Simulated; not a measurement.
Results at the PBE0-D4/def2-TZVP geometry: HOMO–LUMO gap (PBE0/def2-TZVPP) 5.08 eV; LUMO energy (PBE/def2-TZVPP) -2.19 eV; size of the dipole moment (PBE/def2-TZVPP) 2.30 D.

**Question.** Which molecule gave them?
A. `BCS[SiH](F)Cl`
B. `C[CH]1[S][GaH]1`
C. `BC(=C)[SiH2]C`
D. `FC[BH][SnH3]`

**Answer.** B. The others give `FC[BH][SnH3]`: 5.70, -3.21, 2.04; `BC(=C)[SiH2]C`: 6.05, -3.19, 1.06; `BCS[SiH](F)Cl`: 7.49, -1.81, 0.84.

Wall times of runs on species here: PBE0-D4/def2-TZVP vibrational analysis (3 runs), 4.2 to 5.9 min each. They ran on 2 to 4 threads of Arm Neoverse V1 (where recorded). Some shared hosts; development build.
